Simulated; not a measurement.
All-electron atom: Sg II in [Rn] 5f14 6d3 7s2. Method: Dirac Kohn-Sham, PBE, spin-unpolarised, spherical densities, point nucleus; open shells fill j = l - 1/2 first; computed with a radial shooting solver on a logarithmic mesh with Libxc functionals.

Normalised radial functions P(r) = r R(r) (large component), r in bohr:

```
   r/bohr * 6p3/2, o 7s1/2, + 6d3/2 (the largest magnitude, 0.975, reaches the edge; | marks zero, & curves that meet)
0.0008829                             &o
 0.001036                             &o
 0.001206                             &o
 0.001416                             &o
 0.001648                             &o
 0.001934                             &o
 0.002251                             & o
 0.002642                             & o
 0.003076                             & o
 0.003609                             +*o
 0.004235                             +*o
 0.004931                             +*o
 0.005786                             +&
 0.006736                             +o*
 0.007905                             +o*
 0.009203                             +o*
   0.0108                             &  *
  0.01257                             &  *
  0.01475                            o|+  *
  0.01718                            o|+   *
  0.02016                           o |+   *
  0.02346                           o |+   *
  0.02754                           o | +  *
  0.03231                           o | +  *
  0.03762                           o |  +*
  0.04415                            o| * +
  0.05139                             &   +
  0.06031                           * | o  +
  0.07021                        *    |  o +
  0.08239                      *      |  o+
  0.09592                      *      |  &
   0.1126                       *     |+o
    0.131                          * +o
   0.1538                          &  | *
   0.1805                       + o   |      *
   0.2101                       + o   |         *
   0.2465                       +   o |        *
    0.287                          +  |o   *
   0.3368                           * |+  o
   0.3921                    *        |    +o
   0.4601               *             |    o   +
   0.5357               *             | o       +
   0.6286                     *    o  |      +
   0.7318                      o      | *+
   0.8588                   o     +   |            *
   0.9997                   + o       |                     *
    1.173             +           o   |                          *
    1.377         +                   |  o                       *
    1.603        +                    |         o             *
    1.881        +                    |               o *
     2.19          +                  |            *     o
     2.57              +              |       *          o
    2.991                 +           |   *             o
     3.51                    +        | *           o
    4.087                       +     |*        o
    4.796                          +  *     o
    5.583                           + *   o
    6.552                            +* o
    7.627                             &o
    8.951                             &
```

6p3/2: eigenvalue -43.314 eV, 4 radial nodes at r = 0.0521, 0.145, 0.325, 0.711 bohr, <r> = 1.44 bohr, 90 % of the charge inside 2.08 bohr. 7s1/2: eigenvalue -13.995 eV, 6 radial nodes at r = 0.0115, 0.0496, 0.129, 0.278, 0.573, 1.28 bohr, <r> = 2.81 bohr, 90 % of the charge inside 4.06 bohr. 6d3/2: eigenvalue -12.356 eV, 3 radial nodes at r = 0.124, 0.323, 0.783 bohr, <r> = 2.10 bohr, 90 % of the charge inside 3.22 bohr.

Cost: the run behind this took 0.32 s (wall time) on one thread (processor not recorded).
